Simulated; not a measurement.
All-electron atom: Mg4+ in [He] 2s1 2p4 3p1 (not the ground configuration).

Method: scalar-relativistic Kohn-Sham, B86b exchange with PBE correlation, spin-polarised, spherical densities, finite nucleus; open shells are filled with parallel spins first; Fermi nuclear charge, rms radius 3.057 fm; computed with a radial shooting solver on a logarithmic mesh with Libxc functionals.

Energy parts (hartree):
total: -188.09693
kinetic: 188.47455
electron-nucleus: -423.14115
Hartree: 60.16576
exchange-correlation: -13.59610

Orbitals (lengths in bohr, moments of r in powers of bohr):
[
 {"orbital": "1s up", "occ.": "1", "eigenvalue (hartree)": "-50.95365", "<r^4>": "0.001364"},
 {"orbital": "1s down", "occ.": "1", "eigenvalue (hartree)": "-50.77353", "<r^4>": "0.001348"},
 {"orbital": "2s up", "occ.": "1", "eigenvalue (hartree)": "-6.67237", "<r^4>": "0.3859"},
 {"orbital": "2s down", "occ.": "0", "eigenvalue (hartree)": "-6.23949", "<r^4>": "0.4203"},
 {"orbital": "2p up", "occ.": "3", "eigenvalue (hartree)": "-5.53822", "<r^4>": "0.3513"},
 {"orbital": "2p down", "occ.": "1", "eigenvalue (hartree)": "-5.10057", "<r^4>": "0.3935"},
 {"orbital": "3s up", "occ.": "0", "eigenvalue (hartree)": "-1.95964", "<r^4>": "19.56"},
 {"orbital": "3p up", "occ.": "1", "eigenvalue (hartree)": "-1.67746", "<r^4>": "24.43"},
 {"orbital": "3d up", "occ.": "0", "eigenvalue (hartree)": "-1.31932", "<r^4>": "27.83"}
]

The highest occupied level is 3p up at -45.646 eV. The configuration is held as typed, so some empty levels lie below it. Summed over all electrons, <r^2> = 6.169 bohr^2, which gives a Langevin (diamagnetic) susceptibility term of -4.89 x 10^-6 cm^3/mol. The density falls to 0.001 e/bohr^3 at r = 3.06 bohr. The electron density at the nucleus is 1137 e/bohr^3 (large components only).

The calculation behind this took 0.11 s of wall time on one thread (processor not recorded).
